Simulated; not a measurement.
Mulliken charges of C2H3NSe, SMILES `N#CC[SeH]` from B3LYP/def2-TZVPP (PBE0-D4/def2-TZVP geometry).

```
atom   x (Å)   y (Å)   z (Å)  charge (e)
  N1  -0.637  -1.627   1.825       0.018
  C2  -0.214  -0.864   1.076      -0.242
  C3   0.307   0.091   0.127      -0.110
 Se4  -0.965   0.272  -1.367      -0.006
  H5   1.266  -0.258  -0.256       0.148
  H6   0.432   1.059   0.612       0.148
  H7  -0.128   1.259  -2.063       0.044
```

Problem. By hand: the dipole of these point charges (1 e Å = 4.8032 D).

Solution. Σ q r = (0.258, 0.342, -0.271) e Å, of length 0.507 e Å = 2.44 D.

Problem. How does the dipole of the full density compare? (An estimate is asked.)

Solution. The program gave: (0.439, 0.576, -0.453) e Å, 4.10 D; the point charges give 0.60 times that, at 0° from its direction.

Point charges leave out the atoms' own dipoles, such as those of lone pairs, and Mulliken's split depends on the basis, so the two needn't agree.

B3LYP here is the variant with VWN-RPA as its local correlation; programs differ in this.

Wall-clock times of runs on this molecule (7 atoms): PBE0-D4/def2-TZVPP single point, 2.9 s; PBE0-D4/def2-TZVP relaxation, 20 s; PBE0-D4/def2-TZVP vibrational analysis, 93 s. They ran on 2 threads of Arm Neoverse V2. The hosts were shared, so the times are rough. The program was a development build.
